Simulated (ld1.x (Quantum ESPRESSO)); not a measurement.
## What the settings do to the TM potential of polonium (Po)

Base potential:

Po (Z = 84), norm-conserving Troullier–Martins (Kleinman–Bylander form), made with ld1.x (Quantum ESPRESSO) 7.5 (LDA (PZ), scalar-relativistic). Core [Xe] 4f14 5d10, reference 6s2 6p3 (charge +1). Waves: 6s (bound): rc 1.55 bohr; 6p (bound): rc 2.10 bohr; 6d channel at -0.1 Ry: rc 1.65 bohr. Local part: all-electron potential smoothed inside 1.20 bohr (lloc = -1). Core correction: Bessel-smoothed model core, default radius (core density twice the valence density).

Cutoffs, loose and tight: the cutoffs (Ry, on a coarse ladder) from which the occupation-weighted sum of valence levels, in a spherical-Bessel basis at the reference potential, stays within 10 and 1 mRy of its value at 400 Ry. They do not see the model core or the augmentation charge, which bear on the density cutoff. Test errors are all-electron minus pseudo excitation energies from the reference, over the configurations 6s2 6p4; 6s2 6p2; 6s2 6p1; 6s0 6p6; 6s1 6p5; 6s2 6p4.3; 6s2 6p0 (two spin-polarised tests are not counted in the largest error). A dash means not determined; rows that change the core or the reference have their own tests. The largest error is taken over the tests solved by every variant that gives reliable tests at all: 6s0 6p6; 6s1 6p5; 6s2 6p1; 6s2 6p2; 6s2 6p4; 6s2 6p4.3.

A true bound ghost makes a file unfit for plane-wave use even where its test errors are small: the radial tests pick states by their node count and pass the ghost by. Where a test does run into it, the solver fails or the error is huge.

| change | outcome | cutoff, loose | cutoff, tight | bound ghosts | largest test error (meV) |
| --- | --- | --- | --- | --- | --- |
| base | generated | 40 Ry | 100 Ry | s, p, d | -98 |
| wave 6s (bound): rc 1.55 bohr becomes 6s (bound): rc 1.24 bohr | generated | 160 Ry | over 300 Ry | s, p, d | -388 |
| wave 6d channel at -0.1 Ry: rc 1.65 bohr becomes 6d channel at -0.1 Ry: rc 2.54 bohr | generated | 40 Ry | 100 Ry | s, p, d | -98 |
| wave 6p (bound): rc 2.10 bohr becomes 6p (bound): rc 2.32 bohr | generated | 40 Ry | 100 Ry | s, p, d | -97 |
| wave 6d channel at -0.1 Ry: rc 1.65 bohr becomes 6d channel at -0.04 Ry: rc 1.65 bohr | generated | 40 Ry | 100 Ry | s, p, d | -98 |
| type PAW; waves now 6s (bound): rcut 1.35, rcutus 1.55 bohr; 6s channel at 2.45 Ry: rcut 1.35, rcutus 1.55 bohr; 6p (bound): rcut 1.85, rcutus 2.10 bohr; 6p channel at 2.75 Ry: rcut 1.85, rcutus 2.10 bohr; 6d channel at -0.1 Ry: rcut 1.45, rcutus 1.65 bohr; 6d channel at 2.15 Ry: rcut 1.45, rcutus 1.65 bohr; local potential all-electron potential smoothed inside 1.30 bohr (lloc = -2); augmentation PSQ, inside the norm-conserving radii | failed: new_paw_hamiltonian: negative rho | – | – | – | – |
| reference 6s2 6p2 | generated | 40 Ry | 100 Ry | s, p, d | -172 |
| local potential the d channel | failed: run_pseudo: Errors in PS-KS equation | – | – | – | – |

(1) What comes out with this change to the base: all radii but the core radius scaled by about 0.85 (s 1.32, p 1.80, d 1.40 bohr); local potential all-electron potential smoothed inside 1.02 bohr (lloc = -1)?

Results:

(1) outcome: generated; cutoff, loose: 140 Ry; cutoff, tight: 230 Ry; bound ghosts: s, p, d; largest test error (meV): -209.

Run times: 9 timed runs behind this (2 unconverged or failed) lasted 0.21 to 3.2 s of wall time each (median 2.4 s), on one thread (processor not recorded).
